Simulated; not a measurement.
Starting geometry of a relaxation: [BeF2]+ (intended: bonds Be1–F2, Be1–F3), every atom displaced at random, sigma 0.20 A.

```xyz
3

Be    -0.0185     0.0352    -0.1766
F      1.2012    -0.2361    -0.5592
F     -1.1827     0.2009     0.7358
```
Charge +1, spin multiplicity 2.

Level of theory: PBE-D3(BJ)/def2-TZVP, unrestricted.

After 5 energy evaluations the energy has fallen by 0.300 eV and the intended bonds are there. The end point (D∞h): minimum.

Final geometry:
Distances (Å): Be1–F2 1.454, Be1–F3 1.454; angles (°): F2–Be1–F3 180.0.

At the end point <S²> = 0.75. This linear structure has bending modes that are not degenerate, as happens for one component of a Π or Δ state; one real determinant describes such a state only in part. The multiplicity was held at 2; other spin states were not compared, and one may lie lower. Bonds are judged by distance (1.2 times the sum of covalent radii, 1.32 for bridging hydrogen, 1.5 where pieces are held stiffly; atoms across a flat four-ring of two O, N, S or halogen bridges, and doubly bridged s-block atoms, are not joined).
